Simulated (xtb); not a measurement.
xtb input (GFN-FF):

```bash
xtb mol.xyz --gfnff --opt tight --chrg 1 --uhf 0
```
mol.xyz:
```
4

Sn     0.00000000    -0.00000000    -0.00000000
F     -1.55442281    -1.00239212     0.08359758
F     -0.03709134     1.70788861    -0.71396746
F      1.59151415    -0.70549649     0.63036988
```

Output:

```
           -------------------------------------------------
          |                Calculation Setup                |
           -------------------------------------------------

          ==================== Thresholds ====================
          CN  :   150.00000
          rep :   500.00000
          disp:  2500.00000
          HB1 :   250.00000
          HB2 :   450.00000

          Pauling EN used:
          Z : 9  EN :  3.98
          Z :50  EN :  1.96
          electric field strengths (au): 0.000

           -------------------------------------------------
          |           Force Field Initialization            |
           -------------------------------------------------

          distances ...
          ----------------------------------------
          generating topology and atomic info file ...
          pair mat ...
          computing topology distances matrix with Floyd-Warshall algo ...
          making topology EEQ charges ...
          #fragments for EEQ constrain: 1
          ----------------------------------------
          generating topology and atomic info file ...
          pair mat ...
          computing topology distances matrix with Floyd-Warshall algo ...
          making topology EEQ charges ...
          #fragments for EEQ constrain: 1
          rings ...
          # BATM   0
          # H in HB   0
          doing iterative Hueckel for 3 subsystem(s) ...

  atom   neighbors  erfCN metchar sp-hybrid imet pi  qest     coordinates
    1  Sn      3    2.79   0.00         2    0    0   0.703    0.000000   -0.000000   -0.000000
    2  F       1    0.98   0.00         0    0    0   0.099   -2.937433   -1.894247    0.157977
    3  F       1    0.98   0.00         0    0    0   0.099   -0.070092    3.227442   -1.349203
    4  F       1    0.98   0.00         0    0    0   0.099    3.007526   -1.333195    1.191226

          #atoms :   4
          #bonds :   3
          #angl  :   3
          #tors  :   0
          #nmol  :   1
          #optfrag :   1
           -------------------------------------------------
          |                   G F N - F F                   |
          |          A general generic force-field          |
          |                  Version 1.0.3                  |
           -------------------------------------------------
          Number of HB bonds (bound hydrogen)     0
          Number of HB bonds (unbound hydrogen)   0
          Number of XB bonds                      0

 E+G (total)                   0 d,  0 h,  0 min,  0.000 sec
[...]
........................................................................
     iter. time                 ...        0 min,  0.000 sec
 * total energy  :     1.2704159 Eh     change       -0.2382510E-04 Eh
   gradient norm :     0.0001911 Eh/α   predicted    -0.2243019E-04 (  -5.85%)
   displ. norm   :     0.0015988 α      lambda       -0.2068087E-06
   maximum displ.:     0.0015988 α      in ANC's #4, #2, #3, ...

........................................................................
.............................. CYCLE    5 ..............................
........................................................................
     iter. time                 ...        0 min,  0.000 sec
 * total energy  :     1.2704158 Eh     change       -0.7853632E-07 Eh
   gradient norm :     0.0000928 Eh/α   predicted    -0.1018590E-06 (  29.70%)
   displ. norm   :     0.0005225 α      lambda       -0.3397030E-07
   maximum displ.:     0.0005225 α      in ANC's #4, #2, #3, ...

   *** GEOMETRY OPTIMIZATION CONVERGED AFTER 5 ITERATIONS ***

------------------------------------------------------------------------
 total energy gain   :        -0.0062654 Eh       -3.9316 kcal/mol
 total RMSD          :         0.1269093 a0        0.0672 Å
 total power (kW/mol):        -3.2899535 (step)********** (real)
------------------------------------------------------------------------

 ANCopt (total)                0 d,  0 h,  0 min,  0.001 sec
 optimizer setup                ...        0 min,  0.000 sec ( 14.052%)
 model hessian                  ...        0 min,  0.000 sec ( 13.944%)
 ANC generation                 ...        0 min,  0.000 sec ( 11.261%)
 coordinate transformation      ...        0 min,  0.000 sec (  2.197%)
 single point calculation       ...        0 min,  0.000 sec ( 11.301%)
 optimization log               ...        0 min,  0.000 sec ( 14.520%)
 hessian update                 ...        0 min,  0.000 sec (  1.025%)
 rational function              ...        0 min,  0.000 sec ( 14.264%)

================
 final structure:
================
4
 xtb: 6.7.1
Sn          -0.00000000178640        0.00000000208739       -0.00000000124315
F           -1.61952746368273       -1.04437580036666        0.08709893810778
F           -0.03864485479935        1.77942094409450       -0.74387090838939
F            1.65817232026848       -0.73504514581523        0.65677197152476
Note: The following floating-point exceptions are signalling: IEEE_UNDERFLOW_FLAG IEEE_DENORMAL
normal termination of xtb

 Bond Distances (Angstroems)
 ---------------------------
Sn1-F2=1.9290        Sn1-F3=1.9290        Sn1-F4=1.9290        F2-Sn1=1.9290        F3-Sn1=1.9290        F4-Sn1=1.9290
 Sn F  Rav=1.9290 sigma=0.0000  Rmin=1.9290  Rmax=1.9290     3

 selected bond angles (degree)
 --------------------
F3-Sn1-F2=120.00               F4-Sn1-F2=120.00               F4-Sn1-F3=120.00

 selected dihedral angles (degree)
 ---------------------------------

           -------------------------------------------------
          |                Final Singlepoint                |
           -------------------------------------------------
         :::::::::::::::::::::::::::::::::::::::::::::::::::::
         ::                     SUMMARY                     ::
         :::::::::::::::::::::::::::::::::::::::::::::::::::::
         :: total energy               1.270415808670 Eh    ::
         :: gradient norm              0.000092798998 Eh/a0 ::
         ::.................................................::
         :: bond energy               -0.176622049119 Eh    ::
         :: angle energy               0.000000000000 Eh    ::
         :: torsion energy             0.000000000000 Eh    ::
         :: repulsion energy           0.019497542586 Eh    ::
         :: electrostat energy         1.428374200004 Eh    ::
         :: dispersion energy         -0.000833884800 Eh    ::
         :: HB energy                  0.000000000000 Eh    ::
         :: XB energy                  0.000000000000 Eh    ::
         :: bonded atm energy          0.000000000000 Eh    ::
         :: external energy            0.000000000000 Eh    ::
         :: add. restraining           0.000000000000 Eh    ::
         :: total charge               1.000000000000 e     ::
         :::::::::::::::::::::::::::::::::::::::::::::::::::::

           -------------------------------------------------
          |                Property Printout                |
           -------------------------------------------------

molecular dipole:
                 x           y           z       tot (Debye)
 q only:       -0.000       0.000      -0.000       0.000
           -------------------------------------------------
          |                Geometry Summary                 |
           -------------------------------------------------

      molecular mass/u    :      175.7053221
   center of mass at/Å    :       -0.0000000       0.0000000      -0.0000000
  moments of inertia/u·Å² :        0.1060446E+03   0.1060446E+03   0.2120893E+03
rotational constants/cm⁻¹ :        0.1589673E+00   0.1589673E+00   0.7948367E-01

optimized geometry written to: xtbopt.xyz

           -------------------------------------------------
          | TOTAL ENERGY                1.270415808670 Eh   |
          | GRADIENT NORM               0.000092798998 Eh/α |
           -------------------------------------------------
########################################################################
[WARNING] Runtime exception occurred
-1- gfnff_setup: Could not read topology file.
########################################################################

------------------------------------------------------------------------
------------------------------------------------------------------------
 total:
 SCF:
 ANC optimizer:
```

It need not be the lowest isomer of its formula.
